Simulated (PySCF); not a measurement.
## Substituent effects on heavy-element NMR

GIAO PBE0/pcSseg-1 with x2c-TZVPall-2c (s decontracted) on the heavy atoms, X2C, PBE0-D3(BJ)/def2-SVP geometries, gas phase, PySCF. M is the heaviest atom of each compound, L the lightest kind of atom bonded to it; the spin change is spin–orbit less spin-free X2C; one conformer each, equivalent atoms averaged; a dash stands where the basis or a missing run makes a value unusable.

Known, with spin–orbit coupling:
```
compound   M  σ(M), ppm  δ(M), ppm (reference)  L  σ(L), ppm  spin change at L, ppm  size of Vzz(M), au  ρ(M) less the first compound's, bohr⁻³
 SbMe2Et  Sb       3394             35 (SbMe3)  C      186.6                   +7.9                4.17                                       –
```

Order these by σ(Sb) at this level, least shielded first.
A. SbMe2(SiH3)
B. SbMe2(SMe)
C. SbMe2Cl

Results:

C (2678 ppm), B (3049 ppm), A (3744 ppm).

All values:
```csv
compound,M,"σ(M), ppm","δ(M), ppm (reference)",L,"σ(L), ppm","spin change at L, ppm","size of Vzz(M), au","ρ(M) less the first compound's, bohr⁻³"
SbMe2(SMe),Sb,3049,381 (SbMe3),C,180.1,+6.2,4.52,+1.5
SbMe2Cl,Sb,2678,754 (SbMe3),C,169.9,+2.4,5.91,+3.1
SbMe2(SiH3),Sb,3744,-316 (SbMe3),C,193.7,+11.3,3.83,+0.4
```

Run times: 8 timed runs behind this (inputs of 10 to 16 atoms) took 43 s to 3.2 min of wall time each (median 1.8 min), on one thread of Arm Neoverse V2. The hosts were shared with other jobs, which can slow a run.
